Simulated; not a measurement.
Question: Neutral copernicium, [Rn] 5f14 6d10 7s2. Method: non-relativistic Kohn-Sham, exchange-only PBE, spin-polarised, spherical densities, point nucleus; computed with a radial shooting solver on a logarithmic mesh with Libxc functionals. Every spin shell is full or empty, so the densities are truly spherical. Functionals are evaluated on that one density, not self-consistently. Rank these orbital-free kinetic functionals by their error against the exact value of the orbitals, and give that value: Thomas-Fermi, von Weizsacker, TF + vW, TF + vW/9, TF + vW/5, LC94, APBEK, revAPBEK, Perdew 92, Thakkar, Pearson, LKT, PG1, DePristo-Kress, Ernzerhof.

Answer: Exact: 40935.6 hartree. From best to worst, with 100 (|E| - |E exact|)/|E exact| (equal figures are ties): LC94 +0.04, APBEK +0.05, revAPBEK +0.17, DePristo-Kress -0.20, Ernzerhof -0.45, Perdew 92 -0.61, TF + vW/9 -0.62, Pearson -0.74, Thakkar -0.86, TF + vW/5 +2.19, Thomas-Fermi -4.13, PG1 +10.90, LKT +14.03, TF + vW +27.46, von Weizsacker -68.40.

The run behind this took 0.4 s of wall time on one thread (processor not recorded).
